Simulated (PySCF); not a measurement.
PySCF input (M06-2X/def2-TZVPD):

```python
from pyscf import gto, scf, dft

mol = gto.M(
    atom='''
    Sr    0.18626027   -0.31630097    0.11351357
    Cl    1.54378434    0.76688219   -1.84975441
    Cl   -1.96013083   -0.05985650    1.59601820
    ''',
    basis='def2-tzvpd',
    ecp='def2-tzvp',
    charge=-1,
    spin=1,
    verbose=4,
)

mf = dft.UKS(mol, xc='m062x').density_fit(auxbasis='def2-universal-jkfit')
mf.grids.level = 4
mf.conv_tol = 1e-9
mf.max_cycle = 100
mf.max_memory = 1500
mf.kernel()
if not mf.converged:
    mf = mf.newton()
    mf.kernel(mf.make_rdm1())
for _ in range(2):
    mo, _, stable, _ = mf.stability(return_status=True)
    if stable:
        break
    mf.kernel(mf.make_rdm1(mo, mf.mo_occ))
mf.analyze()
```

Output:

```
ECP def2-tzvp not found for  Cl
PySCF version 2.14.0

[INPUT] verbose = 4
[INPUT] num. atoms = 3
[INPUT] num. electrons = 45
[INPUT] charge = -1
[INPUT] spin (= nelec alpha-beta = 2S) = 1
[INPUT] symmetry False subgroup None
[INPUT] Mole.unit = angstrom
[INPUT] Symbol           X                Y                Z      unit          X                Y                Z       unit  Magmom
[INPUT]  1 Sr     0.186260270000  -0.316300970000   0.113513570000 AA    0.351980898188  -0.597722206234   0.214509558722 Bohr   0.0
[INPUT]  2 Cl     1.543784340000   0.766882190000  -1.849754410000 AA    2.917329597992   1.449197308907  -3.495529232606 Bohr   0.0
[INPUT]  3 Cl    -1.960130830000  -0.059856500000   1.596018200000 AA   -3.704110437016  -0.113112391775   3.016037287821 Bohr   0.0

nuclear repulsion = 99.3293007341911
number of shells = 45
number of NR pGTOs = 197
number of NR cGTOs = 125
basis = def2-tzvpd
ecp = def2-tzvp

******** <class 'pyscf.df.df_jk.DFUKS'> ********
method = DFUKS
initial guess = minao
damping factor = 0
level_shift factor = 0
DIIS = <class 'pyscf.scf.diis.CDIIS'>
diis_start_cycle = 1
diis_space = 8
diis_damp = 0
SCF conv_tol = 1e-09
SCF conv_tol_grad = None
SCF max_cycles = 100
direct_scf = False
number electrons alpha = 23  beta = 22
XC library pyscf.dft.libxc version 7.1.2
    S. Lehtola, C. Steigemann, M. J. T. Oliveira, and M. A. L. Marques,  SoftwareX 7, 1–5 (2018)
XC functionals = m062x
    Y. Zhao and D. G. Truhlar,  Theor. Chem. Acc. 120, 215 (2008)
    Y. Zhao and D. G. Truhlar,  Theor. Chem. Acc. 120, 215 (2008)
radial grids:
    Treutler-Ahlrichs [JCP 102, 346 (1995); DOI:10.1063/1.469408] (M4) radial grids

becke partition: Becke, JCP 88, 2547 (1988); DOI:10.1063/1.454033
pruning grids: <function nwchem_prune>
grids dens level: 4
symmetrized grids: False
atomic radii adjust function: <function treutler_atomic_radii_adjust>
small_rho_cutoff = 0
Set gradient conv threshold to 3.16228e-05
tot grids = 89512
******** <class 'pyscf.df.df.DF'> ********
auxbasis = def2-universal-jkfit
init E= -949.411490118574
  alpha nocc = 23  HOMO = -0.258216731231654  LUMO = -0.169062727577942
  beta  nocc = 22  HOMO = -0.520415948095014  LUMO = -0.258216731231659

WARN: HOMO -0.258216731231654 >= LUMO -0.258216731231659

[...]
  beta  nocc = 22  HOMO = -0.192097324843672  LUMO = 0.00327773002524503
  HOMO = -0.0107683381389  LUMO = 0.00327773002525  gap/eV = 0.38221
Extra cycle  E= -951.261242273169  delta_E= -1.85e-10  |g|= 3.92e-06  |ddm|= 7.34e-05
converged SCF energy = -951.261242273169  <S^2> = 0.75110439  2S+1 = 2.0011041
uhf_internal: lowest eigs of H = [0.13463099 0.14320009 0.16889093]
<class 'pyscf.df.df_jk.DFUKS'> wavefunction is stable in the internal stability analysis
**** SCF Summaries ****
Total Energy =                        -951.261242273168818
Nuclear Repulsion Energy =              99.329300734191065
One-electron Energy =                -1529.082355984221294
Two-electron Energy =                  478.491812976861297
Two-electron Coulomb Energy =          539.537833070596548
DFT Exchange-Correlation Energy =      -61.046020093735272
HOMO-LUMO gap [eV] =                     0.382212982878620
**** MO energy ****
                             alpha | beta                alpha | beta
MO #1   energy= -102.423155353427  | -102.422867728157  occ= 1 | 1
MO #2   energy= -102.423148181405  | -102.422860546709  occ= 1 | 1
MO #3   energy= -9.58703934031615  | -9.58685800166631  occ= 1 | 1
MO #4   energy= -9.58703353216455  | -9.58685226327905  occ= 1 | 1
MO #5   energy= -7.30578670991319  | -7.30554365431805  occ= 1 | 1
MO #6   energy= -7.30578074411663  | -7.30553796787435  occ= 1 | 1
MO #7   energy= -7.30577649553148  | -7.30552710174055  occ= 1 | 1
MO #8   energy= -7.30577369189404  | -7.30551886918754  occ= 1 | 1
MO #9   energy= -7.30566491312898  | -7.30534749861343  occ= 1 | 1
MO #10  energy= -7.30566391488608  | -7.30534265846286  occ= 1 | 1
MO #11  energy= -1.52472466760524  | -1.52216651374792  occ= 1 | 1
MO #12  energy= -0.803032018346797 | -0.801148220158352 occ= 1 | 1
MO #13  energy= -0.792745715961961 | -0.792075496355755 occ= 1 | 1
MO #14  energy= -0.791941914117683 | -0.791371772597556 occ= 1 | 1
MO #15  energy= -0.688820702426412 | -0.68745016234823  occ= 1 | 1
MO #16  energy= -0.671888450860584 | -0.670495958567868 occ= 1 | 1
MO #17  energy= -0.223178991723789 | -0.221888482222364 occ= 1 | 1
MO #18  energy= -0.201923914388866 | -0.201049996302589 occ= 1 | 1
MO #19  energy= -0.199123120686278 | -0.19831285895075  occ= 1 | 1
MO #20  energy= -0.196351539178064 | -0.19567807461844  occ= 1 | 1
MO #21  energy= -0.195514076153535 | -0.194789656704738 occ= 1 | 1
MO #22  energy= -0.193089534450928 | -0.192097324843672 occ= 1 | 1
MO #23  energy= -0.0107683381389307 | 0.00327773002524503 occ= 1 | 0
MO #24  energy= 0.112813806769597  | 0.0366118399271121 occ= 0 | 0
MO #25  energy= 0.1205299520475    | 0.0716283130639184 occ= 0 | 0
MO #26  energy= 0.13217026725615   | 0.0958015206616629 occ= 0 | 0
MO #27  energy= 0.142973791624652  | 0.107625027414474  occ= 0 | 0
MO #28  energy= 0.15825058585374   | 0.113581199049539  occ= 0 | 0
MO #29  energy= 0.160096722035777  | 0.142437522586885  occ= 0 | 0
MO #30  energy= 0.160877872068264  | 0.146582022207057  occ= 0 | 0
MO #31  energy= 0.190404590463715  | 0.158018144990932  occ= 0 | 0
MO #32  energy= 0.19457004722973   | 0.177531293439934  occ= 0 | 0
MO #33  energy= 0.195748721542445  | 0.180399155107386  occ= 0 | 0
MO #34  energy= 0.200471560028629  | 0.185495659434379  occ= 0 | 0
MO #35  energy= 0.216764554465241  | 0.188244957862533  occ= 0 | 0
MO #36  energy= 0.219689584845733  | 0.192508697273686  occ= 0 | 0
MO #37  energy= 0.231531441644898  | 0.198808048773533  occ= 0 | 0
MO #38  energy= 0.241373343122517  | 0.215512139315906  occ= 0 | 0
MO #39  energy= 0.25100143602357   | 0.232637502820539  occ= 0 | 0
MO #40  energy= 0.258442333758501  | 0.247028256956325  occ= 0 | 0
MO #41  energy= 0.266302878298885  | 0.249845850739223  occ= 0 | 0
MO #42  energy= 0.271845613020623  | 0.253876879670578  occ= 0 | 0
MO #43  energy= 0.278077870767802  | 0.26572638013916   occ= 0 | 0
MO #44  energy= 0.280178845008056  | 0.292836071436215  occ= 0 | 0
MO #45  energy= 0.322358870313574  | 0.323355900783285  occ= 0 | 0
MO #46  energy= 0.325242948545609  | 0.323979989629444  occ= 0 | 0
MO #47  energy= 0.365154621336784  | 0.3497103617498    occ= 0 | 0
MO #48  energy= 0.370184524757382  | 0.359850240645165  occ= 0 | 0
MO #49  energy= 0.375985149513617  | 0.366449439741561  occ= 0 | 0
MO #50  energy= 0.384779045890268  | 0.372985800302066  occ= 0 | 0
MO #51  energy= 0.400750433660762  | 0.387750632403624  occ= 0 | 0
MO #52  energy= 0.40425550602486   | 0.394498386326683  occ= 0 | 0
MO #53  energy= 0.42987283781343   | 0.425731938514592  occ= 0 | 0
MO #54  energy= 0.451189973318642  | 0.425844129874189  occ= 0 | 0
MO #55  energy= 0.45165795124052   | 0.445315719381343  occ= 0 | 0
MO #56  energy= 0.461762818529694  | 0.459092738398731  occ= 0 | 0
MO #57  energy= 0.469113085435725  | 0.463580012631373  occ= 0 | 0
MO #58  energy= 0.481458601781692  | 0.474254844318263  occ= 0 | 0
MO #59  energy= 0.671349644747859  | 0.667110653989896  occ= 0 | 0
MO #60  energy= 0.683288332818207  | 0.672511459900423  occ= 0 | 0
MO #61  energy= 0.683675147622557  | 0.676175822749431  occ= 0 | 0
MO #62  energy= 0.692245722733412  | 0.680646086487196  occ= 0 | 0
MO #63  energy= 0.727624699559718  | 0.689565559789901  occ= 0 | 0
MO #64  energy= 0.731319782305996  | 0.697347178097082  occ= 0 | 0
MO #65  energy= 0.801626580828062  | 0.795097123337805  occ= 0 | 0
MO #66  energy= 0.806813607981027  | 0.796291132738563  occ= 0 | 0
MO #67  energy= 0.832281014780116  | 0.821331765474773  occ= 0 | 0
MO #68  energy= 0.839474754188855  | 0.836373280227368  occ= 0 | 0
MO #69  energy= 0.83995009663826   | 0.836726924042237  occ= 0 | 0
MO #70  energy= 0.843171310512131  | 0.838785196057448  occ= 0 | 0
MO #71  energy= 0.84488847823246   | 0.841082219370165  occ= 0 | 0
MO #72  energy= 0.854458027079929  | 0.85103349265679   occ= 0 | 0
MO #73  energy= 0.861354650266478  | 0.856132881350466  occ= 0 | 0
MO #74  energy= 0.86306223061068   | 0.858832238694907  occ= 0 | 0
MO #75  energy= 0.873431755082128  | 0.859990077356489  occ= 0 | 0
MO #76  energy= 0.879055915221198  | 0.876589353368786  occ= 0 | 0
MO #77  energy= 0.879778814239822  | 0.87994616129495   occ= 0 | 0
MO #78  energy= 0.910359505818297  | 0.901795796244808  occ= 0 | 0
MO #79  energy= 0.930625740446182  | 0.923656625797343  occ= 0 | 0
MO #80  energy= 1.02557003682156   | 0.991419819750701  occ= 0 | 0
MO #81  energy= 1.04843869573698   | 1.02896394908008   occ= 0 | 0
MO #82  energy= 1.10344893232176   | 1.10505499754034   occ= 0 | 0
MO #83  energy= 1.10970929605332   | 1.11014923679054   occ= 0 | 0
MO #84  energy= 1.28438698832713   | 1.27821526543747   occ= 0 | 0
MO #85  energy= 1.39179760599644   | 1.39322821587754   occ= 0 | 0
MO #86  energy= 2.14627356479694   | 2.14537925662116   occ= 0 | 0
MO #87  energy= 2.14899168902432   | 2.14817323015268   occ= 0 | 0
MO #88  energy= 2.1533607721248    | 2.1528964456374    occ= 0 | 0
MO #89  energy= 2.15526758815882   | 2.15458966465299   occ= 0 | 0
MO #90  energy= 2.17557372457347   | 2.17486752371854   occ= 0 | 0
MO #91  energy= 2.18069610067281   | 2.18201679981788   occ= 0 | 0
MO #92  energy= 2.18454145852239   | 2.18592599826624   occ= 0 | 0
MO #93  energy= 2.18703503477033   | 2.18782228850075   occ= 0 | 0
MO #94  energy= 2.22450274785308   | 2.22447197563911   occ= 0 | 0
MO #95  energy= 2.23050753301718   | 2.23086791613595   occ= 0 | 0
MO #96  energy= 2.31278141438073   | 2.31283994894101   occ= 0 | 0
MO #97  energy= 2.31307258732488   | 2.31313779176267   occ= 0 | 0
MO #98  energy= 2.31633147638517   | 2.31639001916102   occ= 0 | 0
MO #99  energy= 2.3196720327591    | 2.31954885519009   occ= 0 | 0
MO #100 energy= 2.32049536337448   | 2.32049861616839   occ= 0 | 0
MO #101 energy= 2.32058038511288   | 2.3205872753934    occ= 0 | 0
MO #102 energy= 2.32060409612575   | 2.32061212358037   occ= 0 | 0
MO #103 energy= 2.32067977060628   | 2.32068782808069   occ= 0 | 0
MO #104 energy= 2.32605552723998   | 2.32599859222882   occ= 0 | 0
[...]
```

This state (charge -1, doublet) is run at the relaxed geometry of the species with charge 0 and multiplicity 1.
